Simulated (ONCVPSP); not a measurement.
**neptunium: one change to an ONCV potential, before and after**

- Element: Np
- Generator: ONCVPSP 4.0.1
- Type: optimised norm-conserving Vanderbilt (ONCV)
- Functional: PBEsol
- Relativity: scalar-relativistic
- Frozen core: [Xe] 4f14
- Valence charge: 25
- Reference configuration: 5d10 5f4 6s2 6p6 6d1 7s2
- Partial waves: 6s+7s: rc 2.50 bohr, ncon 4, nbas 9, qcut 4.4 1/bohr, 2 projectors; 6p: rc 1.95 bohr, ncon 4, nbas 7, qcut 4.3 1/bohr, 2 projectors, debl 3.3 Ha; 5d+6d: rc 1.70 bohr, ncon 4, nbas 8, qcut 8.9 1/bohr, 2 projectors; 5f: rc 1.80 bohr, ncon 3, nbas 8, qcut 10 1/bohr, 1 projector
- Local potential: polynomial inside 1.65 bohr (lpopt 5, dvloc0 6 Ha)
- Core correction: Teter function, fcfact 3.5, rcfact 1.15

All-electron outer shells of the reference configuration (PBEsol, scalar-relativistic, ld1.x):

```
shell  level (eV)  outermost node (bohr)  outermost maximum (bohr)
   5p     -217.27                   0.40                      0.69
   5d     -104.61                   0.42                      0.78
   6s      -50.01                   0.76                      1.32
   6p      -24.01                   0.87                      1.58
   7s       -4.34                   1.71                      3.42
   5f       -4.29                   0.43                      1.02
   6d       -2.29                   1.05                      2.35
```

Change: p: rc 1.62; local potential polynomial inside 1.62 bohr (lpopt 5, dvloc0 6 Ha).

Cutoffs: the cutoffs (Ha) at which the residual kinetic energy of the hardest occupied pseudo-wave falls to 1 and 0.1 mHa per electron; they do not see the model core or the augmentation charge, which bear on the density cutoff. Errors are all-electron minus pseudo energies relative to the spin-unpolarised reference configuration.

Q: How do hardness, ghosts and transferability respond?

A: The potential gets harder (37 Ha and 41 Ha → 40 Ha and 52 Ha); the errors of the 3 common tests hardly move; neither file shows a bound ghost. A smaller radius makes the pseudo-wave follow the all-electron one further in, where it bends more sharply, so more plane waves are needed.

```csv
quantity,base,changed
"cutoff, loose",37 Ha,40 Ha
"cutoff, tight",41 Ha,52 Ha
loose cutoff by channel,"s 6.7 Ha, p 29 Ha, d 33 Ha, f 37 Ha","s 6.7 Ha, p 40 Ha, d 33 Ha, f 37 Ha"
bound ghosts,none,none
GHOST(+) flags under 300 eV,s at 104.8 eV,s at 97.7 eV
tests with a reliable result,3 of 4,3 of 4
"error for 5d10 5f4 6s2 6p6 6d1 7s1, meV [ΔE 6.86 eV]",-4.4,-4.4
"error for 5d10 5f4 6s2 6p6 6d1 7s0, meV [ΔE 19.09 eV]",-14,-14
"error for 5d10 5f3 6s2 6p6 6d1 7s2, meV [ΔE 9.63 eV]",+100,+95
s: phases at 2.54 bohr within 0.05 rad from the reference energy up to (Ha; the scan ends near 5),3.4,2.8
d: phases at 1.73 bohr within 0.05 rad from the reference energy up to (Ha; the scan ends near 5),to the end of the scan,to the end of the scan
f: phases at 1.83 bohr within 0.05 rad from the reference energy up to (Ha; the scan ends near 5),1.2,1.3
"rms error of d²Exc/dni dnj with the model core, mHa",2.46,2.46
```

The phases are scanned on a grid, which can step over a narrow ghost, so a range of agreement may be shorter than given.

Timing: of two timed runs behind this, the shorter needed 9.1 s of wall time and the longer 9.9 s, on one thread (processor not recorded).
